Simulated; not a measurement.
`CO[SiH2]CCl` + `Cl[SiH2]N[SiH2]Cl` → `CN([SiH2]Cl)[SiH2]Cl` + `O[SiH2]CCl`  (substitution at a C–O bond)

Isolated molecules relaxed with PBE0-D4/def2-TZVP; ΔE leaves out vibrations. CBS: MP2 limit from def2 TZ/QZ plus the TZ coupled-cluster correction, frozen cores. DFT in def2-TZVPP. Each species was taken in one conformer, which may not be the lowest.

| level | ΔE (kJ/mol) |
| --- | --- |
| ωB97M-V | -17.3 |
| SCS-MP2/def2-TZVPP | -18.6 |
| MP2/def2-QZVPP | -23.9 |
| HF/CBS(def2) | -1.9 |

**Question.** What does CCSD(T)/CBS give? (An estimate is asked.)

**Answer.** Computed: -19.7 kJ/mol. The listed levels differ from it by 2.4, 1.1, -4.2, 17.8 kJ/mol.

Largest T1 diagnostic among the species: 0.010.

The D4 term adds −5.6 kJ/mol with B3LYP and −3.0 kJ/mol with PBE0; it sums over pairs of atoms, weighted by their polarisabilities, and B3LYP, whose exchange is more repulsive, gets the larger term. In def2-TZVPP, CCSD(T) changes the Hartree–Fock value by −16.7 kJ/mol (the triples alone add −2.3 kJ/mol) and MP2 changes it by −21.3 kJ/mol.

CCSD(T)/CBS has its own doubt, a few kJ/mol and more with outer-core shells, so smaller differences from it don't rank the levels.

B3LYP here is the variant with VWN-RPA as its local correlation; programs differ in this.

Wall times of runs on species here (9 to 13 atoms): PBE0-D4/def2-TZVPP single point (4 runs), 3 to 4.1 s each on 2 to 4 threads, plus one NVIDIA H100 GPU for one of the runs; PBE0-D4/def2-TZVP vibrational analysis (3 runs), 2.3 to 2.7 min each on 2 to 4 threads. They ran on various AMD EPYC and Arm Neoverse processors. The hosts and some GPUs were shared, and the program was a development build.
